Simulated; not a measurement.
Species: Ds I. Configuration: [Rn] 5f14 6d9 7s1 (a chosen configuration; the ground configuration is not known). Calculated with a radial shooting solver on a logarithmic mesh with Libxc functionals: scalar-relativistic Kohn-Sham, LDA (Slater exchange, Perdew-Wang correlation), spin-polarised, spherical densities, point nucleus; open shells are filled with parallel spins first (spin-orbit coupling, left out, can overturn this in heavy ions).

Unscreened Slater integrals over Kohn-Sham orbitals (eV). They are taken over the spin-up orbitals.

\begin{tabular}{lr}
integral & value \\ \hline
F0(6d,6d) & 12.761 \\
F2(6d,6d) & 6.5889 \\
F4(6d,6d) & 4.3409 \\
F0(6d,7s) & 10.540 \\
G2(6d,7s) & 3.9185 \\
F0(6d,6p) & 15.146 \\
F2(6d,6p) & 7.0860 \\
G1(6d,6p) & 7.7438 \\
G3(6d,6p) & 4.8468 \\
F0(6d,5f) & 16.358 \\
F2(6d,5f) & 4.5575 \\
F4(6d,5f) & 2.2162 \\
G1(6d,5f) & 1.5538 \\
G3(6d,5f) & 1.3717 \\
G5(6d,5f) & 1.0991 \\
F0(7s,7s) & 9.4027 \\
F0(7s,6p) & 11.568 \\
G1(7s,6p) & 1.2639 \\
F0(7s,5f) & 12.088 \\
G3(7s,5f) & 0.46852 \\
F0(6p,6p) & 19.896 \\
F2(6p,6p) & 10.882 \\
F0(6p,5f) & 23.343 \\
F2(6p,5f) & 9.4570 \\
G2(6p,5f) & 4.6749 \\
G4(6p,5f) & 3.6999 \\
F0(5f,5f) & 32.638 \\
F2(5f,5f) & 16.596 \\
F4(5f,5f) & 11.048 \\
F6(5f,5f) & 8.2036 \\
\end{tabular}

Derived for the open shells (J is the average intra-shell exchange parameter used in DFT+U). 6d: Racah B = F2/49 - 5 F4/441 = 0.08525 eV, C = 35 F4/441 = 0.3445 eV, C/B = 4.04, F4/F2 = 0.659, J = (F2 + F4)/14 = 0.7807 eV.

Time and hardware: the run behind this took 0.54 s of wall time on one thread of Arm Neoverse N1. The host was shared, so the time is rough.
